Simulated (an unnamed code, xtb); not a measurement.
CH7NSn: which of two structures lies lower

We compare a, `[CH3][SnH2][NH2]`, a singlet, with b, a singlet given by its coordinates. Both are isolated molecules in the gas phase, relaxed with PBE-D3(BJ)/def2-SVP; the shapes shown needn't be the lowest conformers.

a (Å):

| atom | x (Å) | y (Å) | z (Å) |
| --- | --- | --- | --- |
| C | -1.4802 | 1.4801 | -0.1870 |
| N | 1.9556 | 2.4193 | -0.7156 |
| Sn | 0.2112 | 1.6521 | -1.5517 |
| H | -2.3525 | 1.0662 | -0.7299 |
| H | -1.7461 | 2.4763 | 0.2159 |
| H | -1.2243 | 0.8047 | 0.6519 |
| H | 0.6590 | 0.0914 | -2.1538 |
| H | -0.1704 | 2.7343 | -2.8486 |
| H | 2.2600 | 1.8365 | 0.0775 |
| H | 1.7830 | 3.3548 | -0.3203 |

b (Å):

```xyz
10

C    -1.1100    1.5961   -0.7883
N     0.2196    1.0780   -1.1556
Sn    2.0943    2.4703   -0.5289
H    -1.2469    2.5877   -1.2589
H    -1.9387    0.9214   -1.0958
H    -1.1424    1.7458    0.3071
H     0.3854    0.1565   -0.7276
H     0.2892    0.9334   -2.1725
H     1.2428    2.5911    1.0629
H     1.0851    3.8195   -1.1880
```

Close contacts (Å): C1–N2 1.47, N2–Sn3 2.42, C1–H4 1.11, C1–H5 1.11, C1–H6 1.11, N2–H7 1.03, N2–H8 1.03, Sn3–H9 1.81, Sn3–H10 1.81.

Problem. Estimate E(b) − E(a) at the level CCSD(T)/def2-TZVP.

Solution. Calculated at CCSD(T)/def2-TZVP: E(b) − E(a) = +31.1 kJ/mol, so structure a lies lower.

How the difference moves with the method:

```json
{"level": "GFN2-xTB", "geometry": "GFN2-xTB", "E(b) − E(a) (kJ/mol)": "−158.6", "departure from the last row (kJ/mol)": "−189.7", "job, with rough time for the two": "optimisation"}
{"level": "HF/STO-3G", "geometry": "GFN2-xTB", "E(b) − E(a) (kJ/mol)": "+223.3", "departure from the last row (kJ/mol)": "+192.2", "job, with rough time for the two": "single point, 0.61 s"}
{"level": "r2SCAN-D4/def2-SVP", "geometry": "GFN2-xTB", "E(b) − E(a) (kJ/mol)": "−14.2", "departure from the last row (kJ/mol)": "−45.3", "job, with rough time for the two": "single point, 2.6 s"}
{"level": "PBE-D3(BJ)/def2-SVP", "geometry": "PBE-D3(BJ)/def2-SVP", "E(b) − E(a) (kJ/mol)": "−19.9", "departure from the last row (kJ/mol)": "−51.0", "job, with rough time for the two": "optimisation, 14 s"}
{"level": "HF/def2-TZVP", "geometry": "PBE-D3(BJ)/def2-SVP", "E(b) − E(a) (kJ/mol)": "+19.4", "departure from the last row (kJ/mol)": "−11.7", "job, with rough time for the two": "part of the CCSD(T) run"}
{"level": "MP2/def2-TZVP", "geometry": "PBE-D3(BJ)/def2-SVP", "E(b) − E(a) (kJ/mol)": "+35.6", "departure from the last row (kJ/mol)": "+4.5", "job, with rough time for the two": "part of the CCSD(T) run"}
{"level": "CCSD(T)/def2-TZVP", "geometry": "PBE-D3(BJ)/def2-SVP", "E(b) − E(a) (kJ/mol)": "+31.1", "departure from the last row (kJ/mol)": "", "job, with rough time for the two": "single point, 71 s"}
```

GFN2-xTB, r2SCAN-D4/def2-SVP, PBE-D3(BJ)/def2-SVP put the two in the other order. The largest departure from CCSD(T)/def2-TZVP is that of HF/STO-3G, 192.2 kJ/mol.

With harmonic frequencies from PBE-D3(BJ)/def2-SVP (ideal gas, rigid rotor, one conformer each, 298.15 K, 1 atm): the zero-point term adds +11.4 kJ/mol; ΔH is +40.7 and ΔG +43.8 kJ/mol.

The correlated steps freeze 6 core orbitals; the filled d shell of Sn is correlated, in a basis made for valence electrons. Atoms past krypton carry core potentials in the def2 sets, other sets are all-electron and non-relativistic, and no spin–orbit term is included. Programs: unnamed code, xtb 6.7.1; the last row on 2 threads of Arm Neoverse V2 on a shared host.
